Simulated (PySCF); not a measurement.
Choosing a molecule for a target property.

Each SMILES stands for a single optimised conformer of the isolated species (atoms past krypton carry core potentials, spin–orbit coupling is left out). Electronic properties by PySCF.

The conformers computed, where there is a choice (atom-mapped SMILES and torsion angles):
- `[F:1][C:2]([F:3])([F:4])[CH2:5][CH2:6][O:7][SiH3:8]`: F1–C2–C5–C6 -60°, C2–C5–C6–O7 179°, C5–C6–O7–Si8 -178°
- `[CH3:1][P:2]([PH2:3])[CH2:4][CH2:5][PH2:6]`: C1–P2–C4–C5 -76°, P2–C4–C5–P6 -177°, H–P3–P2–C1 175°, H–P3–P2–C1 83°, H–P6–C5–C4 47°, H–P6–C5–C4 -47°
- `[CH3:1][SiH2:2][O:3][CH2:4][C:5]([F:6])([F:7])[F:8]`: C1–Si2–O3–C4 -179°, Si2–O3–C4–C5 -179°, O3–C4–C5–F6 61°

**Question.** Wanted: dipole moment below 1 D (CAM-B3LYP/def2-SVPD) and lowest triplet excitation (Tamm–Dancoff) below 7 eV (TDA CAM-B3LYP/def2-SVPD), at PBE0-D3(BJ)/def2-SVP geometries. Which candidate meets both?
A. `CP(P)CCP`
B. `[H][In]([H])([H])<-[Sb]([CH3])([CH3])[CH3]`
C. `C[SiH2]OCC(F)(F)F`
D. `FC(F)(F)CCO[SiH3]`

**Answer.** A. Computed values:
```
                                   species  dipole moment  lowest triplet excitation (Tamm–Dancoff)
                                  CP(P)CCP         0.72 D                                   4.27 eV
                         FC(F)(F)CCO[SiH3]         1.87 D                                   6.87 eV
                         C[SiH2]OCC(F)(F)F         2.86 D                                   7.19 eV
[H][In]([H])([H])<-[Sb]([CH3])([CH3])[CH3]         4.75 D                                   5.36 eV
```

**Question.** Wanted: HOMO–LUMO gap between 8.7 eV and 11 eV (CAM-B3LYP/def2-SVPD) and lowest singlet excitation above 7 eV (TDDFT CAM-B3LYP/def2-SVPD), at PBE0-D3(BJ)/def2-SVP geometries. Which candidate meets both?
A. `[H][In]([H])([H])<-[Sb]([CH3])([CH3])[CH3]`
B. `FC(F)(F)CCO[SiH3]`
C. `C(P(P)C)CP`
D. `C[SiH2]OCC(F)(F)F`
E. `C[CH2][Al]([SiH3])[CH2]C`

**Answer.** B. Computed values:
```
                                   species  HOMO–LUMO gap  lowest singlet excitation
                  C[CH2][Al]([SiH3])[CH2]C        7.84 eV                    4.40 eV
                                C(P(P)C)CP        8.39 eV                    5.45 eV
[H][In]([H])([H])<-[Sb]([CH3])([CH3])[CH3]        9.06 eV                    6.14 eV
                         FC(F)(F)CCO[SiH3]       10.79 eV                    7.22 eV
                         C[SiH2]OCC(F)(F)F       11.11 eV                    7.57 eV
```

Run times: 5 timed runs behind this (TDDFT CAM-B3LYP/def2-SVPD; inputs of 15 to 19 atoms) took 57 s to 6.8 min of wall time each (median 2.8 min), on one thread of various Arm Neoverse and Intel Xeon processors. The hosts were shared, so the times are rough.
